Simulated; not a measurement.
```yaml
crystal:
  periodic: [false, false, false]
  atoms:
    - {symbol: B, position_ang: [-0.391880, -0.081694, 1.212095]}
    - {symbol: C, position_ang: [0.964429, 0.540983, 1.017843]}
    - {symbol: N, position_ang: [2.004062, 1.025607, 0.830205]}
    - {symbol: Ge, position_ang: [-0.691091, -0.962265, -0.661373]}
    - {symbol: S, position_ang: [-0.153424, 0.435221, -2.343514]}
    - {symbol: H, position_ang: [-0.359849, -0.944615, 2.051421]}
    - {symbol: H, position_ang: [-1.214181, 0.785573, 1.365427]}
    - {symbol: H, position_ang: [2.793528, 1.288596, 0.277862]}
    - {symbol: H, position_ang: [-2.156872, -1.405128, -0.845040]}
    - {symbol: H, position_ang: [0.225376, -2.166252, -0.963580]}
    - {symbol: H, position_ang: [-0.954699, 1.426975, -1.920747]}
basis:
  gaussian: {orbitals: STO-3G}
magnetization: {spin_polarized: true, initial_magnetization: 2}
hamiltonian: {xc: {name: HF}}
correlation: {method: mp2, frozen_orbitals: {B: 0}}
accuracy: high
output: {forces: true}
```

```sh
$ dft run in.yaml --threads 4 --pin off --events-out ev --progress --plain --max-ram 10444MiB
```

Shortened log:

```
Functional definition: HF
Error: "frozen_orbitals" has no count for C
```

In this input frozen orbitals are typed for one element alone, and the program wants a count for each. The program refused the input.
